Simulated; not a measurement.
`FB1OCO1` + `C=[CH][Al]([F])[SiH3]` → `[SiH3]B1OCO1` + `C=[CH][Al]([F])[F]`  (redistribution)

Gas-phase electronic energies from the program, PBE0-D4/def2-TZVP geometries. CCSD(T)/CBS is the MP2 limit (def2-TZVPP, def2-QZVPP) plus CCSD(T) − MP2 in def2-TZVPP, frozen cores. DFT in def2-TZVPP. B3LYP here is the variant with VWN-RPA as its local correlation; programs differ in this. One conformer a species, not always the lowest.

| level | ΔE (kJ/mol) | difference from CCSD(T)/CBS |
| --- | --- | --- |
| PBE-D4 | -20.7 | 12.7 |
| PBE0-D4 | -18.3 | 15.1 |
| B3LYP-D4 | -29.4 | 4.0 |
| ωB97X-V | -28.4 | 5.0 |
| ωB97M-V | -28.8 | 4.6 |
| B2PLYP | -32.5 | 0.9 |
| PBE | -20.9 | 12.5 |
| r2SCAN | -25.4 | 8.0 |
| PBE0 | -18.6 | 14.8 |
| B3LYP | -29.6 | 3.8 |
| SCS-MP2/def2-TZVPP | -35.6 | -2.2 |
| CCSD(T)/def2-TZVPP | -29.2 | 4.2 |
| HF/def2-QZVPP | -24.7 | 8.7 |
| HF/CBS(def2) | -25.0 | 8.4 |
| MP2/CBS(def2) | -39.1 | -5.7 |
| CCSD/CBS(def2) | -32.9 | 0.5 |
| CCSD(T)/CBS | -33.4 | 0 |

Largest T1 diagnostic among the species: 0.015.

In def2-TZVPP, CCSD(T) changes the Hartree–Fock value by −6.6 kJ/mol (the triples alone add −0.5 kJ/mol) and MP2 changes it by −12.4 kJ/mol.

CCSD(T)/CBS has its own doubt, a few kJ/mol and more with outer-core shells, so smaller differences from it don't rank the levels.

Wall times of runs on species here (7 to 11 atoms): PBE-D4/def2-TZVPP single point (4 runs), 1.6 to 2.5 s each on 2 to 4 threads; PBE0-D4/def2-TZVP vibrational analysis (2 runs), 90 s to 1.9 min each on 2 threads. They ran on various Arm Neoverse and Intel Xeon processors (where recorded). Some hosts were shared, so the times are rough. The program was a development build.
